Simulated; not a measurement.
`CC(C)(C)N` + `[NH2][Mg][SH]` → `C[S][Mg][NH2]` + `CC(C)N`  (substitution at a C–C bond)

Isolated molecules relaxed with PBE0-D4/def2-TZVP; ΔE leaves out vibrations. CCSD(T)/CBS is the MP2 limit (def2-TZVPP, def2-QZVPP) plus CCSD(T) − MP2 in def2-TZVPP, frozen cores. Functionals use def2-TZVPP. For Mg outer-core shells are correlated without core-valence functions, which leaves a few kJ/mol of doubt a bond. One conformer a species, not always the lowest.

```tsv
level	ΔE (kcal/mol)	difference from CCSD(T)/CBS
PBE-D4	8.9	-2.0
r2SCAN-D4	10.4	-0.5
PBE0-D4	9.6	-1.3
r2SCANh-D4	10.5	-0.4
CAM-B3LYP-D4	10.3	-0.6
ωB97X-V	10.5	-0.4
r2SCAN	10.2	-0.7
HF/def2-SVP	10.4	-0.5
CCSD(T)/def2-SVP	13.9	3.0
SCS-MP2/def2-TZVPP	10.9	0.0
CCSD(T)/CBS	10.9	0
```

Largest T1 diagnostic among the species: 0.009.

The D4 term adds +1.4 kcal/mol with B3LYP and +0.8 kcal/mol with PBE0; it sums over pairs of atoms, weighted by their polarisabilities, and B3LYP, whose exchange is more repulsive, gets the larger term. In def2-TZVPP, CCSD(T) changes the Hartree–Fock value by +2.8 kcal/mol (the triples alone add +0.2 kcal/mol) and MP2 changes it by +3.0 kcal/mol.

B3LYP here is the variant with VWN-RPA as its local correlation; programs differ in this.

CCSD(T)/CBS has its own doubt, a few kJ/mol and more with outer-core shells, so smaller differences from it don't rank the levels.

Wall-clock times of runs on species here (6 to 16 atoms): PBE-D4/def2-TZVPP single point (4 runs), 1.2 to 4.4 s each; CCSD(T)/def2-SVP single point (4 runs), 1.6 to 10 s each; wB97X-V/def2-TZVPP single point (4 runs), 3.8 to 13 s each; PBE0-D4/def2-TZVP vibrational analysis (4 runs), 32 s to 5.1 min each. They ran on 2 to 4 threads of AMD EPYC 7R13 or Arm Neoverse V2 (where recorded). Some hosts were shared, and the program was a development build.
